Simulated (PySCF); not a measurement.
Intended: diantimony (Sb₂), singlet, geometry from GFN2-xTB (core potentials on Sb), HF/def2-SVP, TDA (PySCF).

The PySCF input:
```python
from pyscf import gto, scf, tdscf

mol = gto.Mole()
mol.atom = '''
    Sb   -0.000000   -0.000000   -1.267152
    Sb    0.000000    0.000000    1.267152
'''
mol.basis = 'sto-3g'
mol.charge = 0
mol.spin = 0
mol.verbose = 4
mol.build()

mf = scf.RHF(mol)
mf.kernel()
td = mf.TDA()
td.nstates = 5
td.kernel()
td.analyze(verbose=3)
```

The log (banner, timings and long lists left out):

```
PySCF version 2.14.0

[INPUT] verbose = 4
[INPUT] num. atoms = 2
[INPUT] num. electrons = 102
[INPUT] charge = 0
[INPUT] spin (= nelec alpha-beta = 2S) = 0
[INPUT] symmetry False subgroup None
[INPUT] Mole.unit = angstrom
[INPUT] Symbol           X                Y                Z      unit          X                Y                Z       unit  Magmom
[INPUT]  1 Sb     0.000000000000   0.000000000000  -1.267152000000 AA    0.000000000000   0.000000000000  -2.394570238195 Bohr   0.0
[INPUT]  2 Sb     0.000000000000   0.000000000000   1.267152000000 AA    0.000000000000   0.000000000000   2.394570238195 Bohr   0.0

nuclear repulsion = 543.103718260682
number of shells = 22
number of NR pGTOs = 162
number of NR cGTOs = 54
basis = sto-3g
ecp = {}

******** <class 'pyscf.scf.hf.RHF'> ********
method = RHF
initial guess = minao
damping factor = 0
level_shift factor = 0
DIIS = <class 'pyscf.scf.diis.CDIIS'>
diis_start_cycle = 1
diis_space = 8
diis_damp = 0
SCF conv_tol = 1e-09
SCF conv_tol_grad = None
SCF max_cycles = 50
direct_scf = True
direct_scf_tol = 1e-13
Set gradient conv threshold to 3.16228e-05
Initial guess from minao.
init E= -12465.4351001054
  HOMO = -0.667963962008696  LUMO = -0.502261978442162  gap/eV = 4.50898
cycle= 1 E= -12502.7080021934  delta_E= -37.3  |g|= 0.224  |ddm|= 2.53
  HOMO = -0.182397144495228  LUMO = 0.121519620210595  gap/eV = 8.27000
cycle= 2 E= -12502.7195631545  delta_E= -0.0116  |g|= 0.0235  |ddm|= 0.369
  HOMO = -0.188165600138571  LUMO = 0.11846794084844  gap/eV = 8.34392
cycle= 3 E= -12502.7198865657  delta_E= -0.000323  |g|= 0.00297  |ddm|= 0.0783
  HOMO = -0.188971678984159  LUMO = 0.118085980179073  gap/eV = 8.35546
cycle= 4 E= -12502.7198931789  delta_E= -6.61e-06  |g|= 8.28e-05  |ddm|= 0.013
  HOMO = -0.188993326198137  LUMO = 0.118077265665712  gap/eV = 8.35582
cycle= 5 E= -12502.7198931837  delta_E= -4.76e-09  |g|= 5.82e-06  |ddm|= 0.000349
  HOMO = -0.188993531108334  LUMO = 0.118077163658261  gap/eV = 8.35582
cycle= 6 E= -12502.7198931837  delta_E= -2.73e-11  |g|= 1.54e-07  |ddm|= 1.31e-05
  HOMO = -0.188993525753567  LUMO = 0.118077168317135  gap/eV = 8.35582
Extra cycle  E= -12502.7198931837  delta_E= 7.28e-12  |g|= 3.25e-08  |ddm|= 2.07e-07
converged SCF energy = -12502.7198931837

******** <class 'pyscf.tdscf.rhf.TDA'> for <class 'pyscf.scf.hf.RHF'> ********
nstates = 5 singlet
deg_eia_thresh = 1.000e-03
wfnsym = None
conv_tol = 1e-05
eigh lindep = 1e-12
eigh level_shift = 0
eigh max_cycle = 100

Excitation energies (eV)
[1.64637686 2.1865003  2.1865003  3.03069431 3.03069431]

** Singlet excitation energies and oscillator strengths **
Excited State   1:      1.64638 eV    753.07 nm  f=0.0000
Excited State   2:      2.18650 eV    567.04 nm  f=0.0000
Excited State   3:      2.18650 eV    567.04 nm  f=0.0000
Excited State   4:      3.03069 eV    409.10 nm  f=0.0000
Excited State   5:      3.03069 eV    409.10 nm  f=0.0000
```

### Question
Why isn't this the intended calculation, and what should change?

### Answer
A minimal basis was used for excited states. The run ends without an error and gives excitation energies of 1.65, 2.19, 2.19, 3.03, 3.03 eV, where the correct input gives 1.61, 1.94, 1.94, 2.90, 2.90 eV. Mend: def2-SVP.
```diff
 '''
-mol.basis = 'sto-3g'
+mol.basis = 'def2-svp'
+mol.ecp = {'Sb': 'def2-svp'}
 mol.charge = 0
```
